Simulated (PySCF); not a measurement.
PySCF input file for Al(Me)2(OH)(OH2) (C₂H₉AlO₂), SMILES O.[CH3][Al]([CH3])[OH] (of its parts, which are bonded in the computed structure), neutral, multiplicity 1, PBE0/pcSseg-1. Geometry optimised at B3LYP-D3(BJ)/def2-SVP. The structure was generated by enumeration; whether it is a known compound was not checked. Other conformers were not sampled.

```python
import numpy as np
from pyscf import gto, scf, dft
from pyscf.prop.nmr import rks as nmr

mol = gto.M(
    atom='''
    Al    0.19829802   -0.09691168   -0.13497669
    C     1.22531118    1.54685052   -0.47085430
    H     1.95596489    1.39699939   -1.28599938
    H     1.80906469    1.87378291    0.40864745
    H     0.58472446    2.39227621   -0.77995109
    C     1.03709814   -1.72003274    0.58401470
    H     1.70355671   -1.49324281    1.43482219
    H     1.66023668   -2.22775962   -0.17435846
    H     0.29409234   -2.45674019    0.93575541
    O    -1.25374036   -0.30316358   -1.13691805
    H    -1.45559205   -1.06274714   -1.68948854
    O    -1.19987904    0.55421671    1.18909877
    H    -1.86777236    0.35420946    0.48425969
    H    -1.20765055    1.51374177    1.32460175
    ''',
    basis='pcSseg-1',
    charge=0,
    spin=0,
    max_memory=1600,
    verbose=3,
)
mf = dft.RKS(mol, xc='pbe0')
mf.grids.level = 3
mf.conv_tol = 1e-10
mf.max_cycle = 100
mf.kernel()
n = nmr.NMR(mf)
n.verbose = 2
n.max_cycle_cphf = 60
sigma = n.kernel()
print('atom   isotropic/ppm   span/ppm')
for i, s in enumerate(sigma):
    w = np.linalg.eigvalsh((s + s.T) / 2)
    print(f'{mol.atom_symbol(i):2s}{i + 1:3d} {w.mean():14.3f} {w[2] - w[0]:11.3f}')
```

Log of the run:

```
converged SCF energy = -474.192220262879
atom   isotropic/ppm   span/ppm
Al  1        402.378     157.321
C   2        196.508       8.078
H   3         31.861      11.501
H   4         32.097      10.856
H   5         32.218      11.527
C   6        196.983       8.661
H   7         31.948      11.272
H   8         31.990      11.272
H   9         32.029      11.913
O  10        292.868      84.326
H  11         30.089      21.795
O  12        271.580     102.718
H  13         25.229      23.381
H  14         28.534      18.817
```

The calculation finished and met its thresholds.

Cost: roughly 50 core-seconds.
